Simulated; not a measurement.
Isoelectronic series with 47 electrons, all held in the configuration [Kr] 4d10 5s1, which need not be the ground one along the series. All-electron calculation, Dirac Kohn-Sham, PBE, spin-unpolarised, spherical densities, finite nucleus; Fermi nuclear charge, rms radius of each element as measured or else 0.836 A^(1/3) + 0.57 fm. Program: a radial shooting solver on a logarithmic mesh with Libxc functionals. Total energies (hartree) and mean radii <r> (bohr):

ion	E (hartree)	5s1/2	4d5/2
Ag	-5317.13068	3.166	1.429
Sn3+	-6176.93531	2.122	1.086
I6+	-7110.51294	1.699	0.9057
Ba9+	-8118.7996	1.439	0.7851
Pr12+	-9203.0777	1.257	0.6963
Sm15+	-10364.8280	1.119	0.6272
Tb18+	-11605.8621	1.010	0.5715
Er21+	-12928.0126	0.9207	0.5255
Lu24+	-14333.5571	0.8462	0.4866
W27+	-15825.0242	0.7827	0.4532
Ir30+	-17405.0864	0.7278	0.4243
Hg33+	-19076.8401	0.6797	0.3989
Bi36+	-20843.8038	0.6372	0.3765
Rn39+	-22709.6263	0.5992	0.3564
Ac42+	-24679.5166	0.5650	0.3384
U45+	-26757.3081	0.5340	0.3222
Am48+	-28950.0353	0.5057	0.3074
Cf51+	-31264.7566	0.4798	0.2939
Md54+	-33707.7171	0.4558	0.2816
Rf57+	-36288.3576	0.4336	0.2702
Bh60+	-39017.9874	0.4129	0.2597
Ds63+	-41907.1322	0.3936	0.2499

Run times: 22 timed runs behind this took 0.12 to 0.17 s of wall time each (median 0.13 s), on one thread (processor not recorded).
